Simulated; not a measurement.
```yaml
crystal:
  periodic: [false, false, false]
  atoms:
    - {symbol: W, position_ang: [0.576676, 0.070296, 0.009149]}
    - {symbol: S, position_ang: [-0.056754, -1.989294, 0.412463]}
    - {symbol: S, position_ang: [-0.519933, 1.918999, -0.421612]}
basis:
  gaussian: {orbitals: def2-TZVP, initial_orbitals: start.molden}
magnetization: {spin_polarized: true, initial_magnetization: 4}
hamiltonian: {xc: {name: LC-wPBE, parameters: {omega: 0.15}}}
scf: {omitted_lower_state_checks: [starts]}
output: {orbitals: {seedname: orbitals}}
```

The file start.molden holds the orbitals of an earlier run on this structure, at another level or in another basis.

```sh
$ dft run in.yaml --threads 2 --pin off --events-out ev --progress --plain --max-ram 4352MiB
```

Shortened log:

```
Error: YAML parse error: error: line 10 column 19: hamiltonian.xc: the parameter omega has a unit: it is given as 0.15/bohr or 0.15/angstrom
 8 |   gaussian: {orbitals: def2-TZVP, initial_orbitals: start.molden}
 9 | magnetization: {spin_polarized: true, initial_magnetization: 4}
10 | hamiltonian: {xc: {name: LC-wPBE, parameters: {omega: 0.15}}}
11 | scf: {omitted_lower_state_checks: [starts]}
12 | output: {orbitals: {seedname: orbitals}}
```

Question: Can the result of this run be used?

Answer: No. The input was rejected before any iteration. The range parameter needs its unit, as in omega: 0.15/bohr.

The run behind this (3 atoms in its input) lasted 0.05 s of wall time on 2 threads of Arm Neoverse N1. The host was shared, so the time is rough. The program was a development build.
